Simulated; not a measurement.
Candidate structures and what became of them. SbCl5, drawn as [Cl][Sb]([Cl])([Cl])([Cl])[Cl]. Multiplicity 1 throughout.

Atoms are numbered as in this geometry, which each start damages in one way:

```xyz
6

Sb     0.0001     0.0018     0.0010
Cl     1.9829    -0.3601    -1.2080
Cl     0.9834    -1.0205     1.9258
Cl    -0.9842     1.0220    -1.9214
Cl    -1.6836    -1.6393    -0.0093
Cl    -0.2986     1.9960     1.2118
```
Charge 0, spin multiplicity 1.

Method: B3LYP (VWN5)/def2-TZVP with def2 ECPs, restricted as run.

```json
[
 {"": "A", "start": "all coordinates scaled by 0.88", "first stationary point": "minimum", "final structure": "same bonds", "point group": "D3h", "ΔE (kcal/mol)": "0.0"},
 {"": "B", "start": "every atom displaced at random, sigma 0.30 A", "first stationary point": "minimum", "final structure": "same bonds", "point group": "D3h", "ΔE (kcal/mol)": "0.0"},
 {"": "C", "start": "positions of Sb1 and Cl4 exchanged", "first stationary point": "very flat minimum", "final structure": "complex of Cl3Sb + Cl2 (closest contact Cl···Cl 3.4 Å), ClCl.[Cl][Sb]([Cl])[Cl]", "point group": "C1", "ΔE (kcal/mol)": "9.0"},
 {"": "D", "start": "bond Sb1-Cl4 stretched by 1.4 A", "first stationary point": "minimum", "final structure": "same bonds", "point group": "D3h", "ΔE (kcal/mol)": "0.0"},
 {"": "E", "start": "all coordinates scaled by 1.25", "first stationary point": "minimum", "final structure": "same bonds", "point group": "D3h", "ΔE (kcal/mol)": "0.0"},
 {"": "F", "start": "every atom displaced at random, sigma 0.10 A", "first stationary point": "minimum", "final structure": "same bonds", "point group": "D3h", "ΔE (kcal/mol)": "0.0"},
 {"": "G", "start": "every atom displaced at random, sigma 0.20 A", "first stationary point": "minimum", "final structure": "same bonds", "point group": "D3h", "ΔE (kcal/mol)": "0.0"}
]
```

ΔE is the electronic energy of the final structure above the lowest one found. Bonds are judged by distance (1.2 times the sum of covalent radii, 1.32 for bridging hydrogen, 1.5 where pieces are held stiffly; atoms across a flat four-ring of two O, N, S or halogen bridges, and doubly bridged s-block atoms, are not joined). A few starts can't show that the lowest structure is among them.
C: Distances between the pieces and their soft modes are only loosely converged.
